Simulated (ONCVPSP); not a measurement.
## Plane-wave convergence, ONCV potential for zinc (Zn)

ONCVPSP 4.0.1 input, shortened (lines: element, Z, core and valence counts, functional; n l f; lmax; l rc ep ncon nbas qcut; lloc lpopt rc5 dvloc0; l nproj debl; icmod fcfact rcfact), PBEsol, scalar-relativistic:

```
  Zn 30.00    3    5  -116133      upf
    1    0    2.00
    2    0    2.00
    2    1    6.00
    3    0    2.00
    3    1    6.00
    3    2   10.00
    4    0    1.75
    4    1    0.25
    2
    0    1.00    0.00    4    7   14.90
    1    1.05    0.00    4    9   10.40
    2    1.20    0.00    4    9   10.60
    4    5    0.65    6.00
    0    2    0.50
    1    3    2.50
    2    2    2.30
    0    0.00    0.00
```

For each optimised wave give the share of its norm inside rc, the residual kinetic energy above qcut (Ha) and the cutoffs (Ha) for errors of 10, 1, 0.1 and 0.01 mHa per electron.

| wave | norm inside rc | residual KE | 10 mHa | 1 mHa | 0.1 mHa | 0.01 mHa |
| --- | --- | --- | --- | --- | --- | --- |
| 3s | 0.891 | 1.8e-07 | 53.8 | 68.9 | 81.5 | 92.1 |
| 4s | 0.028 | 1.7e-08 | 36.0 | 56.3 | 72.3 | 85.3 |
| 3p | 0.877 | 7.5e-05 | 37.4 | 45.9 | 53.3 | 160.9 |
| 4p | 0.011 | 3.0e-06 | 21.2 | 33.1 | 42.6 | 50.3 |
| p projector 3 | 0.047 | 2.6e-05 | 31.3 | 41.5 | 50.0 | 58.8 |
| 3d | 0.779 | 9.7e-04 | 47.5 | 57.0 | 198.9 | 259.2 |
| d projector 2 | 0.056 | 7.4e-04 | 45.2 | 54.8 | 112.3 | 247.1 |

The occupied waves need 69 Ha and 199 Ha for 1 and 0.1 mHa. 2 of 4 tests not solved or not reliable.

The ONCVPSP run behind this needed 5.7 s (wall time) on one thread (processor not recorded).
